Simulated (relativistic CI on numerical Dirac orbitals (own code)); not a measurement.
## Radial parameters of Cm71+

Calculated at this level of theory: Dirac-Coulomb-Breit CI, separate exchange-only KLI orbitals for each configuration, model QED (radiative potential, 1s self-energy scaled to tabulated hydrogen-like ionisation energies), unscaled Slater integrals (own radial code, finite nucleus).

Slater integrals F^k, G^k are unscaled and averaged over j, outside the closed core [Ne]; ζ comes from projecting the Hamiltonian with its Breit term on Σ l·s of the shell.

- 3s2 3p6 3d7: F^2(3d,3d) = 819680, F^4(3d,3d) = 529280, ζ(3d) = 767250 cm⁻¹; <r>(3d) = 0.1244, <r^2>(3d) = 0.01795 (bohr units).
- 3s2 3p5 3d8: ζ(3p) = 6.3765e+06, F^2(3d,3d) = 818930, F^4(3d,3d) = 528770, F^2(3p,3d) = 714740, G^1(3p,3d) = 762890, G^3(3p,3d) = 507080, ζ(3d) = 763160 cm⁻¹; <r>(3p) = 0.1364, <r^2>(3p) = 0.02172, <r>(3d) = 0.1245, <r^2>(3d) = 0.01798 (bohr units).
- 3s2 3p4 3d9: F^2(3p,3p) = 702870, ζ(3p) = 6.3756e+06, F^2(3p,3d) = 714400, G^1(3p,3d) = 762940, G^3(3p,3d) = 506990, ζ(3d) = 759080 cm⁻¹; <r>(3p) = 0.1364, <r^2>(3p) = 0.02174, <r>(3d) = 0.1246, <r^2>(3d) = 0.01801 (bohr units).

**Question.** Give the Racah parameters of the d shell in 3s2 3p6 3d7.

**Answer.** B = F²/49 − 5F⁴/441 = 10727 cm⁻¹ and C = 35F⁴/441 = 42006 cm⁻¹.

Averages of the first 10 configurations, taken without configuration mixing, which lowers the lowest level and can move excited configurations by several eV; other configurations of the list can lie among them:

```csv
Configuration,Parity,States,Average energy above the lowest level (eV)
3s2 3p6 3d7,even,120,302.7
3s2 3p5 3d8,odd,270,1349.7
3s2 3p4 3d9,even,150,2408.3
3s 3p6 3d8,even,90,2504.3
3p6 3d9,even,10,4721.6
3s 3p5 3d9,odd,120,3548.9
3s2 3p6 3d6 4s,even,420,3564.8
3s2 3p6 3d6 4p,odd,1260,4005.8
3s2 3p4 3d8 4s,even,1350,5645.2
3s2 3p6 3d6 4d,even,2100,4410.3
```

Cost: the calculation behind this took 1.6 s (wall time) on one thread (processor not recorded).
